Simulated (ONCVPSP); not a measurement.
# LDA (Perdew-Zunger) ONCV dataset for Fr, scalar-relativistic all-electron reference.

- Element: Fr
- Generator: ONCVPSP 4.0.1
- Type: optimised norm-conserving Vanderbilt (ONCV)
- Functional: LDA (Perdew-Zunger)
- Relativity: scalar-relativistic
- Frozen core: [Xe] 4f14 5d10
- Valence charge: 9
- Reference configuration: 6s2 6p6 6d0.5 7s0.5
- Partial waves: 6s+7s: rc 3.40 bohr, ncon 5, nbas 8, qcut 3.5 1/bohr, 2 projectors; 6p: rc 3.10 bohr, ncon 4, nbas 8, qcut 3.6 1/bohr, 1 projector; 6d: rc 4.00 bohr, ncon 4, nbas 7, qcut 2.7 1/bohr, 2 projectors, debl 1.4 Ha
- Local potential: polynomial inside 2.05 bohr (lpopt 5, dvloc0 0 Ha)
- Core correction: Teter function fitted to the true core (icmod 2), fcfact 0.3

Calculated quality:

| Property | Result |
| --- | --- |
| Cutoffs needed | 3.9 Ha and 5.4 Ha (the cutoffs (Ha) at which the residual kinetic energy of the hardest occupied pseudo-wave falls to 1 and 0.1 mHa per electron) |
| Ghost test | no bound ghost flagged; GHOST(+) flagged for s at 36.9 eV |
| Configuration tests | 1 of 4 tests not solved or not reliable |
| rms error of d²Exc/dni dnj | 4.96 mHa without and 0.15 mHa with the model core |

Generation and tests took about 3.4 s on one core of a shared server CPU.
